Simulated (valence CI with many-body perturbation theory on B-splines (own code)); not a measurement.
E1 line list for Fm LXIX

Level of theory: relativistic CI+MBPT: four valence electrons over a frozen Dirac-Fock core [Ar] 3d10, a basis of 11 s, 11 p, 9 d, 7 f, 5 g, 2 h, 1 i functions for each j, with the one-electron correlation potential Σ1, the two-electron term Σ2, the three-electron term Σ3, Breit, model QED; selected CI, second order for the rest (own B-spline code, finite nucleus).

No measured spectrum was set against this ion. As an estimate, large intervals hold to a few tenths of a per cent, small ones and those within an open d or f shell to about a per cent.

Lines 1 to 50 of 246 in falling wavelength, among levels below 1574.8 eV, chosen from the strongest by gf and those to the six lowest levels. Wavelengths and rates use the calculated energies. Electric multipoles are in the length gauge, E1 and E2 with the static RPA response of the core. Weak lines are less certain than strong ones. Lines between different terms over intervals too small for the method are left out, as are lines whose strength nearly cancels. The highest levels of a list are the least certain.

Levels are named by their leading jj configuration (3d3/2^4 stands for four electrons in 3d with j = 3/2), which in mixed levels can hold well under half, so a name can repeat and another be missing. Letters in brackets count levels of one name in rising energy.

```tsv
λ vac (Å)	Upper	Lower	A (s⁻¹)	S (a.u.) with core polarisation	S without
88.53	(4s 4p1/2 4p3/2 4d3/2) J=3 [a]	(4s^2 4p3/2 4d3/2) J=2	1.09e+10	2.61e-02	2.75e-02
83.55	(4s 4p1/2 4p3/2 4d5/2) J=4 [a]	(4s^2 4p3/2 4d5/2) J=4	7.77e+09	2.01e-02	2.12e-02
82.25	(4s 4p1/2^2 4d3/2) J=2	(4s^2 4p1/2 4d3/2) J=1	2.47e+10	3.40e-02	3.57e-02
82.00	(4s 4p1/2 4p3/2 4d3/2) J=4	(4s^2 4p3/2 4d3/2) J=3	2.77e+10	6.78e-02	7.13e-02
78.46	(4s 4p1/2 4p3/2 4d5/2) J=4 [b]	(4s^2 4p3/2 4d5/2) J=3	1.22e+10	2.62e-02	2.75e-02
75.54	(4s 4p1/2 4p3/2 4d3/2) J=2 [b]	(4s^2 4p3/2 4d3/2) J=2	2.95e+10	3.14e-02	3.30e-02
75.43	(4s 4p1/2 4p3/2 4d5/2) J=5	(4s^2 4p3/2 4d5/2) J=4	3.87e+10	9.01e-02	9.49e-02
75.27	(4s 4p1/2 4p3/2 4d5/2) J=3 [a]	(4s^2 4p3/2 4d5/2) J=2	1.45e+10	2.14e-02	2.25e-02
74.92	(4s 4p1/2^2 4f5/2) J=2	(4s^2 4p1/2 4f5/2) J=2	1.65e+10	1.71e-02	1.80e-02
74.60	(4s 4p1/2^2 4p3/2) J=2	(4s^2 4p1/2 4p3/2) J=2	3.27e+10	3.35e-02	3.53e-02
74.19	(4s 4p1/2 4p3/2 4d3/2) J=1 [b]	(4s^2 4p3/2 4d3/2) J=0	2.84e+10	1.72e-02	1.80e-02
74.01	(4s 4p1/2 4p3/2 4d5/2) J=4 [c]	(4s^2 4p3/2 4d5/2) J=3	2.79e+10	5.02e-02	5.28e-02
73.99	(4s 4p1/2 4p3/2^2) J=3	(4s^2 4p3/2^2) J=2	3.77e+10	5.28e-02	5.56e-02
73.90	(4s 4p1/2^2 4f5/2) J=3	(4s^2 4p1/2 4f5/2) J=2	4.90e+10	6.83e-02	7.17e-02
73.60	(4s 4p1/2^2 4d5/2) J=3	(4s^2 4p1/2 4d5/2) J=3	3.36e+10	4.63e-02	4.86e-02
73.41	(4s 4p1/2 4p3/2 4d3/2) J=3 [b]	(4s^2 4p3/2 4d3/2) J=2	1.84e+10	2.51e-02	2.64e-02
73.39	(4s 4p1/2 4p3/2 4d3/2) J=2 [c]	(4s^2 4p3/2 4d3/2) J=1	2.23e+10	2.18e-02	2.29e-02
72.81	(4s 4p1/2^2 4d5/2) J=3	(4s^2 4p1/2 4d5/2) J=2	4.65e+10	6.20e-02	6.52e-02
72.73	(4s 4p1/2 4p3/2 4d3/2) J=1 [c]	(4s^2 4p3/2 4d3/2) J=1	4.67e+10	2.66e-02	2.79e-02
72.51	(4p1/2^2 4p3/2^2) J=2	(4s 4p1/2 4p3/2^2) J=2 [b]	3.25e+10	3.06e-02	3.22e-02
72.39	(4s 4p1/2 4p3/2 4d5/2) J=3 [b]	(4s^2 4p3/2 4d5/2) J=2	2.86e+10	3.75e-02	3.95e-02
72.25	(4s 4p1/2^2 4f7/2) J=4	(4s^2 4p1/2 4f7/2) J=4	3.81e+10	6.39e-02	6.71e-02
72.19	(4s 4p1/2 4p3/2 4d3/2) J=3 [c]	(4s^2 4p3/2 4d3/2) J=3	4.97e+10	6.45e-02	6.78e-02
72.04	(4s 4p1/2^2 4f7/2) J=4	(4s^2 4p1/2 4f7/2) J=3	6.56e+10	1.09e-01	1.14e-01
71.89	(4s 4p1/2^2 4p3/2) J=2	(4s^2 4p1/2 4p3/2) J=1	3.65e+10	3.34e-02	3.52e-02
71.75	(4s 4p1/2 4p3/2 4d5/2) J=1 [a]	(4s^2 4p3/2 4d5/2) J=2	3.04e+10	1.66e-02	1.75e-02
71.68	(4s 4p1/2 4p3/2 4d5/2) J=1 [c]	(4s^2 4p3/2 4d5/2) J=1	4.38e+10	2.39e-02	2.51e-02
71.09	(4s 4p1/2^2 4d3/2) J=1	(4s^2 4p1/2 4d3/2) J=2	7.44e+10	3.96e-02	4.16e-02
71.04	(4s 4p1/2 4p3/2^2) J=1 [a]	(4s^2 4p3/2^2) J=0	3.15e+10	1.67e-02	1.76e-02
70.84	(4s 4p1/2 4p3/2 4d5/2) J=2 [c]	(4s^2 4p3/2 4d5/2) J=1	4.83e+10	4.24e-02	4.46e-02
70.60	(4s 4p1/2^2 4f5/2) J=2	(4s^2 4p1/2 4f5/2) J=3	7.61e+10	6.61e-02	6.94e-02
69.88	(4s 4p1/2^2 4f7/2) J=3	(4s^2 4p1/2 4f7/2) J=4	7.55e+10	8.90e-02	9.35e-02
69.81	(4s 4p1/2 4p3/2 4d5/2) J=2 [b]	(4s^2 4p3/2 4d5/2) J=2	3.37e+10	2.83e-02	2.97e-02
69.70	(4s 4p1/2^2 4f5/2) J=3	(4s^2 4p1/2 4f5/2) J=3	4.57e+10	5.35e-02	5.62e-02
69.68	(4s 4p1/2^2 4f7/2) J=3	(4s^2 4p1/2 4f7/2) J=3	2.33e+10	2.73e-02	2.87e-02
68.59	(4s 4p1/2^2 4d3/2) J=2	(4s^2 4p1/2 4d3/2) J=2	5.40e+10	4.30e-02	4.52e-02
68.53	(4s 4p1/2^2 4d5/2) J=2	(4s^2 4p1/2 4d5/2) J=3	8.16e+10	6.48e-02	6.81e-02
68.05	(4s 4p1/2 4p3/2 4d5/2) J=3 [d]	(4s^2 4p3/2 4d5/2) J=3	4.78e+10	5.20e-02	5.47e-02
67.84	(4s 4p1/2^2 4d5/2) J=2	(4s^2 4p1/2 4d5/2) J=2	2.24e+10	1.72e-02	1.81e-02
67.38	(4s 4p1/2 4p3/2 4d5/2) J=4 [b]	(4s^2 4p3/2 4d5/2) J=4	2.74e+10	3.72e-02	3.91e-02
67.04	(4s 4p1/2 4p3/2 4d5/2) J=2 [d]	(4s^2 4p3/2 4d5/2) J=3	6.38e+10	4.74e-02	4.98e-02
66.96	(4p1/2^2 4p3/2^2) J=0	(4s 4p1/2 4p3/2^2) J=1 [a]	1.13e+11	1.67e-02	1.76e-02
66.00	(4s 4p1/2^2 4p3/2) J=1	(4s^2 4p1/2 4p3/2) J=2	1.01e+11	4.30e-02	4.52e-02
65.74	(4s 4p1/2 4p3/2^2) J=1 [a]	(4s^2 4p3/2^2) J=2	3.85e+10	1.62e-02	1.70e-02
65.29	(4s 4p1/2 4p3/2^2) J=2 [b]	(4s^2 4p3/2^2) J=2	5.94e+10	4.08e-02	4.29e-02
65.00	(4s 4p1/2 4p3/2 4d5/2) J=3 [c]	(4s^2 4p3/2 4d5/2) J=4	6.34e+10	6.02e-02	6.32e-02
64.43	(4s 4p1/2 4p3/2^2) J=1 [b]	(4s^2 4p3/2^2) J=2	4.15e+10	1.64e-02	1.73e-02
64.14	(4p1/2^2 4p3/2^2) J=2	(4s 4p1/2 4p3/2^2) J=3	1.20e+11	7.81e-02	8.21e-02
64.09	(4s 4p1/2 4p3/2 4d3/2) J=1 [d]	(4s^2 4p3/2 4d3/2) J=2	4.84e+10	1.89e-02	1.98e-02
64.07	(4s 4p1/2 4p3/2 4d5/2) J=4 [c]	(4s^2 4p3/2 4d5/2) J=4	2.80e+10	3.27e-02	3.43e-02
```

The run behind this took 3.5 min (wall time) on one thread of Arm Neoverse V1. The host was shared with other jobs, which can slow a run.
